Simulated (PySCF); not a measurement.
How methods differ on the excitation energy of Rn

Rn [Rn] (1S) → Rn [Xe] 4f14 5d10 6s2 6p5 7s1, s spin flipped, as a difference of total energies. Calculation: PySCF 2.14, in aug-cc-pVTZ-DK3; scalar relativity by spin-free X2C-1e. Correlated levels: valence: [Xe] 4f14 5d10 frozen. The calculations carry no spin-orbit coupling.

| method | excitation energy (eV) |
| --- | --- |
| UHF | 7.808 |
| LDA | 8.081 |
| PBE | 7.946 |
| PBE0 | 8.106 |
| r2SCAN | 8.108 |
| PBEsol | 7.999 |
| BHandHLYP | 8.141 |
| MP2 (valence) | 8.108 |
| SCS-MP2 (valence) | 8.113 |

How much does correlation contribute at MP2 (valence)?

8.108 − (7.808) = 0.300 eV, measured against UHF.

The upper determinant mixes two multiplicities, so it lies between the two terms.

The promoted electron is Rydberg-like, and one or two diffuse shells describe it only roughly, which tends to raise the upper state.
